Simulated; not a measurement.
Input:
A basis named .json is the Basis Set Exchange file of that set.

Input:
```yaml
crystal:
  periodic: [false, false, false]
  atoms:
    - {symbol: C, position_ang: [-0.55982290, -0.38935176, -0.14055642]}
    - {symbol: C, position_ang: [0.69609575, -0.53485567, -0.05058747]}
    - {symbol: O, position_ang: [-0.12653497, 0.88358548, 0.18310703]}
    - {symbol: H, position_ang: [-1.54471547, -0.78451446, -0.32373956]}
    - {symbol: H, position_ang: [1.73935815, -0.73892478, 0.00574662]}
basis:
  gaussian:
    orbitals: aug-cc-pVTZ
    fitting: {mean_field: def2-universal-jkfit, correlation: aug-cc-pVTZ-RIFIT.json}
magnetization: {spin_polarized: false}
correlation: {method: mp2, electrons: outside_noble_gas}
```

Q: Predict the final energy.

A: -152.20846 Eh (RI-MP2/aug-cc-pVTZ). The basis has 184 functions.
